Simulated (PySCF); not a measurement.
# Isomers of C8H11N: computed energies against enthalpies of formation

**Measured values to compare with.**

From CRC Handbook of Chemistry and Physics, for the gas at 298.15 K: enthalpy of formation of `CCNc1ccccc1` 56.3 kJ/mol; enthalpy of formation of `CN(C)c1ccccc1` 100.5 kJ/mol.

How close the calculation comes is told at the end.

Differences of these values give the isomerisation enthalpies. Geometries: GFN2-xTB; runs in PySCF, gas phase, with a dispersion term only where the level names one. Total electronic energies (Eh):

```
       SMILES  PBE0/pcSseg-1
  CCNc1ccccc1     -365.74067
CN(C)c1ccccc1     -365.72779
```

Zero-point and thermal terms are left out, so the computed numbers are electronic energies.

## Comparison

Relative to `CCNc1ccccc1`, the lowest by measurement, in kJ/mol (measured: enthalpies at 298.15 K; computed: electronic energies):

```
       SMILES  measured  PBE0/pcSseg-1
  CCNc1ccccc1       0.0            0.0
CN(C)c1ccccc1      44.2           33.8
```

Measured values: 56.3 kJ/mol (298.15 K; CRC Handbook of Chemistry and Physics) for the first row; the others come from the same table. Unsigned miss: PBE0/pcSseg-1 10.4 kJ/mol. One conformer stands for `CCNc1ccccc1`, not necessarily the lowest, while the measurement averages over conformers. Where a level misses, the cause wasn't examined.

Conformer computed: `[CH3:1][N:2]([CH3:3])[c:4]1[cH:5][cH:6][cH:7][cH:8][cH:9]1`: C1–N2–C4–C5 14°.

Run times: of two timed runs behind this (PBE0/pcSseg-1 NMR shielding; inputs of 20 atoms), the shorter took 55 s of wall time and the longer 60 s, on one thread (processor not recorded).
